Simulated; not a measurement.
Polarisabilities and homonuclear dispersion coefficients (atomic units). Calculated with a radial shooting solver on a logarithmic mesh with Libxc functionals: scalar-relativistic Kohn-Sham, LDA (Slater exchange, Perdew-Wang correlation), spin-polarised, spherical densities, finite nucleus; open shells are filled with parallel spins first (spin-orbit coupling, left out, can overturn this in heavy ions); Fermi nuclear charge, rms radius of each element as measured or else 0.836 A^(1/3) + 0.57 fm. Response by self-consistent Sternheimer equations with the Hartree and adiabatic LDA kernel, the relativistic mass of each level held fixed and spin-orbit coupling left out. For heavy and open-shell atoms this level of theory can miss by tens of per cent. "Uncoupled" leaves out the induced potential. Quadrupole and octupole values are given only where no p, d or f shell is open.

[
 {"species": "S+", "configuration": "[Ne] 3s2 3p3", "alpha1 (bohr^3)": "10.99", "alpha1, uncoupled": "17.57", "alpha2 (bohr^5)": "-", "alpha3 (bohr^7)": "-", "C6": "54.09", "C8": "-", "recommended alpha1": "-"},
 {"species": "Li", "configuration": "[He] 2s1", "alpha1 (bohr^3)": "143.6", "alpha1, uncoupled": "165.5", "alpha2 (bohr^5)": "1715", "alpha3 (bohr^7)": "46490", "C6": "1142", "C8": "89170", "recommended alpha1": "164.113 +/- 0.0005"},
 {"species": "Cl3+", "configuration": "[Ne] 3s2 3p2", "alpha1 (bohr^3)": "4.300", "alpha1, uncoupled": "7.201", "alpha2 (bohr^5)": "-", "alpha3 (bohr^7)": "-", "C6": "11.59", "C8": "-", "recommended alpha1": "-"},
 {"species": "Ge+", "configuration": "[Ar] 3d10 4s2 4p1", "alpha1 (bohr^3)": "18.19", "alpha1, uncoupled": "28.68", "alpha2 (bohr^5)": "-", "alpha3 (bohr^7)": "-", "C6": "103.8", "C8": "-", "recommended alpha1": "-"},
 {"species": "N", "configuration": "[He] 2s2 2p3", "alpha1 (bohr^3)": "8.191", "alpha1, uncoupled": "10.18", "alpha2 (bohr^5)": "-", "alpha3 (bohr^7)": "-", "C6": "28.01", "C8": "-", "recommended alpha1": "7.4 +/- 0.2"},
 {"species": "I", "configuration": "[Kr] 4d10 5s2 5p5", "alpha1 (bohr^3)": "34.12", "alpha1, uncoupled": "55.19", "alpha2 (bohr^5)": "-", "alpha3 (bohr^7)": "-", "C6": "370.8", "C8": "-", "recommended alpha1": "32.9 +/- 1.3"},
 {"species": "No+", "configuration": "[Rn] 5f14 7s1", "alpha1 (bohr^3)": "41.62", "alpha1, uncoupled": "66.13", "alpha2 (bohr^5)": "549.5", "alpha3 (bohr^7)": "5664", "C6": "341.7", "C8": "18590", "recommended alpha1": "-"},
 {"species": "Tm+", "configuration": "[Xe] 4f13 6s1", "alpha1 (bohr^3)": "56.15", "alpha1, uncoupled": "87.36", "alpha2 (bohr^5)": "-", "alpha3 (bohr^7)": "-", "C6": "431.9", "C8": "-", "recommended alpha1": "-"}
]

Recommended values: Schwerdtfeger and Nagle, table of static dipole polarisabilities (2023 update), measured or computed.

Run times: 8 timed runs behind this took 0.1 to 1.9 s of wall time each (median 0.5 s), on one thread (processor not recorded).
